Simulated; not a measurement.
Results at the PBE0-D4/def2-TZVP geometry: LUMO energy (PBE0/def2-TZVPP) -0.07 eV; HOMO energy (PBE/def2-TZVPP) -4.77 eV; HOMO–LUMO gap (PBE0/def2-TZVPP) 5.79 eV.

Each molecule was computed in one conformer, which needn't be the lowest.

**Question.** Which molecule gave them?
A. `CP(C)(C)=O`
B. `Oc1ccc(O)c(O)c1`
C. `CC1CCCC1`
D. `CC(I)CI`

**Answer.** B. The others give `CP(C)(C)=O`: 0.70, -6.02, 8.20; `CC1CCCC1`: 1.14, -7.28, 9.79; `CC(I)CI`: -1.54, -6.30, 5.90.

Wall-clock times of runs on species here: PBE0-D4/def2-TZVP vibrational analysis (3 runs), 2.3 to 4.4 min each. They ran on 2 to 4 threads of AMD EPYC 7R13 or Arm Neoverse V1, plus one NVIDIA H100 GPU for 2 of the runs. Shared hosts and GPUs; development build.
